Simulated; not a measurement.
Molecular dynamics of C3H8OSi

Input file:

```yaml
crystal:
  periodic: [false, false, false]
  atoms:
    - { symbol: C, position_ang: [-1.86434, 0.357236, 0.307356] }
    - { symbol: Si, position_ang: [-0.104774, -0.217718, 0.435382] }
    - { symbol: O, position_ang: [0.103989, -1.094753, 1.883422] }
    - { symbol: C, position_ang: [0.872765, -0.575161, -1.075093] }
    - { symbol: C, position_ang: [1.252248, 0.755081, -0.32402] }
    - { symbol: H, position_ang: [-2.12922, 1.019741, 1.143044] }
    - { symbol: H, position_ang: [-2.561941, -0.491748, 0.313561] }
    - { symbol: H, position_ang: [-2.011218, 0.913041, -0.628766] }
    - { symbol: H, position_ang: [1.09672, -1.358881, 1.849879] }
    - { symbol: H, position_ang: [0.425607, -0.449844, -2.067496] }
    - { symbol: H, position_ang: [1.651612, -1.346216, -1.07735] }
    - { symbol: H, position_ang: [1.033689, 1.683874, -0.862502] }
    - { symbol: H, position_ang: [2.255265, 0.770647, 0.117484] }
magnetization:
  spin_polarized: true
basis:
  gaussian: { orbitals: STO-3G }
hamiltonian:
  xc: lda
md:
  timestep: 1.0
  n_steps: 340
  ensemble: nvt_nose_hoover
  temperature: 400.0
  initial_velocities: maxwell_boltzmann
  seed: 325643
```

Launched with:

```bash
$ dft run input.yaml --threads 1 --pin off --max-ram 2048MiB --backend cpu --events-out ev --progress --plain --runs-dir out
```

It starts from a relaxed structure.

Output, in part (step lines, the closing report, with atoms numbered from 0):

```
md step     0: t =     0.00 fs  T =   400.0 K  F+E_penalty+E_count = -12929.21914423 eV  E_kin = 0.568744 eV  conserved = -12928.65040023 eV  (24 SCF iters)
md step     1: t =     1.00 fs  T =   357.0 K  F+E_penalty+E_count = -12929.15166311 eV  E_kin = 0.507605 eV  conserved = -12928.64405927 eV  (26 SCF iters)
md step     2: t =     2.00 fs  T =   273.3 K  F+E_penalty+E_count = -12929.02561308 eV  E_kin = 0.388611 eV  conserved = -12928.63701440 eV  (26 SCF iters)
md step     3: t =     3.00 fs  T =   218.7 K  F+E_penalty+E_count = -12928.94642698 eV  E_kin = 0.310926 eV  conserved = -12928.63554386 eV  (26 SCF iters)
md step     4: t =     4.00 fs  T =   210.4 K  F+E_penalty+E_count = -12928.93853891 eV  E_kin = 0.299118 eV  conserved = -12928.63951698 eV  (26 SCF iters)
md step     5: t =     5.00 fs  T =   209.5 K  F+E_penalty+E_count = -12928.94266140 eV  E_kin = 0.297861 eV  conserved = -12928.64497767 eV  (26 SCF iters)
md step     6: t =     6.00 fs  T =   168.9 K  F+E_penalty+E_count = -12928.88381200 eV  E_kin = 0.240189 eV  conserved = -12928.64389884 eV  (26 SCF iters)
md step     7: t =     7.00 fs  T =   112.0 K  F+E_penalty+E_count = -12928.79240328 eV  E_kin = 0.159221 eV  conserved = -12928.63355317 eV  (27 SCF iters)
[... lines left out ...]
md step   337: t =   337.00 fs  T =   417.8 K  F+E_penalty+E_count = -12928.61385378 eV  E_kin = 0.594013 eV  conserved = -12928.63384281 eV  (26 SCF iters)
md step   338: t =   338.00 fs  T =   383.2 K  F+E_penalty+E_count = -12928.56005315 eV  E_kin = 0.544877 eV  conserved = -12928.63095178 eV  (26 SCF iters)
md step   339: t =   339.00 fs  T =   338.9 K  F+E_penalty+E_count = -12928.49088518 eV  E_kin = 0.481798 eV  conserved = -12928.62646204 eV  (26 SCF iters)
md step   340: t =   340.00 fs  T =   325.5 K  F+E_penalty+E_count = -12928.46893307 eV  E_kin = 0.462818 eV  conserved = -12928.62497345 eV  (25 SCF iters)
Total energy: -12928.46895843 eV, -475.1124709911 hartree
Atom 0 at    -1.895440     0.360203     0.320090 Å, force     1.195797    -0.076428    -0.880413 eV/Å
Atom 1 at    -0.108005    -0.197408     0.431469 Å, force    -0.404670     0.632769     1.203402 eV/Å
Atom 2 at     0.177587    -0.938864     1.963155 Å, force    -0.065847    -0.021387    -0.385434 eV/Å
Atom 3 at     0.791086    -0.706787    -1.049235 Å, force     1.956692    -1.315974    -1.970696 eV/Å
Atom 4 at     1.261299     0.636415    -0.481918 Å, force     1.587423     2.846295     2.886719 eV/Å
Atom 5 at    -2.031832     0.809394    -0.682298 Å, force    -0.192238    -0.476837     0.164236 eV/Å
Atom 6 at    -2.202684     1.127229     1.029142 Å, force    -0.062971    -0.126490     0.589633 eV/Å
Atom 7 at    -2.443739    -0.580677     0.419642 Å, force    -0.785698     0.273409    -0.000119 eV/Å
Atom 8 at     1.206779    -0.942852     2.056297 Å, force    -0.267792     0.039772    -0.238339 eV/Å
Atom 9 at     0.669726    -0.777551    -2.171682 Å, force    -0.620930     0.008498     1.269375 eV/Å
Atom 10 at     1.545839    -1.470776    -0.751521 Å, force    -0.300683     0.158325    -0.352122 eV/Å
Atom 11 at     0.859645     1.597613    -0.868468 Å, force     0.327320    -0.708402    -0.713922 eV/Å
Atom 12 at     2.314636     0.885128     0.021846 Å, force    -2.366402    -1.233549    -1.572320 eV/Å
Dipole moment:     0.057274     0.048278     0.060619 e Å
```

The steps, from the saved trajectory:

| time (fs) | T (K) | potential energy less start (eV) | conserved less start (meV/atom) |
| --- | --- | --- | --- |
| 0 | 400 | 0.000 | 0.00 |
| 11 | 231 | 0.250 | 0.71 |
| 22 | 166 | 0.354 | 1.13 |
| 33 | 158 | 0.371 | 0.93 |
| 44 | 274 | 0.211 | 0.50 |
| 55 | 253 | 0.259 | 0.63 |
| 66 | 242 | 0.297 | 0.74 |
| 77 | 238 | 0.338 | 1.08 |
| 88 | 262 | 0.330 | 1.08 |
| 99 | 312 | 0.279 | 0.46 |
| 110 | 166 | 0.521 | 1.15 |
| 121 | 222 | 0.477 | 1.53 |
| 132 | 244 | 0.465 | 1.21 |
| 143 | 411 | 0.242 | 0.60 |
| 154 | 231 | 0.521 | 0.83 |
| 165 | 271 | 0.493 | 1.65 |
| 176 | 228 | 0.565 | 1.11 |
| 187 | 409 | 0.325 | 1.13 |
| 198 | 302 | 0.492 | 0.90 |
| 209 | 349 | 0.448 | 1.15 |
| 220 | 265 | 0.592 | 1.58 |
| 231 | 330 | 0.517 | 1.60 |
| 242 | 372 | 0.473 | 1.35 |
| 253 | 356 | 0.509 | 0.81 |
| 264 | 423 | 0.448 | 1.47 |
| 275 | 435 | 0.452 | 1.44 |
| 286 | 608 | 0.217 | 0.62 |
| 297 | 339 | 0.631 | 1.28 |
| 308 | 393 | 0.582 | 1.54 |
| 319 | 368 | 0.640 | 1.64 |
| 330 | 534 | 0.428 | 1.72 |

The run went to its last step. The conserved energy stayed within 2.1 meV per atom of its start (net change 2 meV per atom), so the integration is sound. A run of 0.34 ps of so small a system gives no equilibrium averages. Limits of this set-up: minimal basis.

The same pairs are bonded in the first frame and the last. Pairs count as bonded within 1.25 times the sum of covalent radii (0.12 Å more for H–H).

Last frame:

```xyz
13
Properties=species:S:1:pos:R:3
C -1.895 0.360 0.320
Si -0.108 -0.197 0.431
O 0.178 -0.939 1.963
C 0.791 -0.707 -1.049
C 1.261 0.636 -0.482
H -2.032 0.809 -0.682
H -2.203 1.127 1.029
H -2.444 -0.581 0.420
H 1.207 -0.943 2.056
H 0.670 -0.778 -2.172
H 1.546 -1.471 -0.751
H 0.860 1.598 -0.869
H 2.315 0.885 0.022
```

The run took 13 min on 1 thread of Arm Neoverse V1 (shared host), peak memory 0.1 GiB.
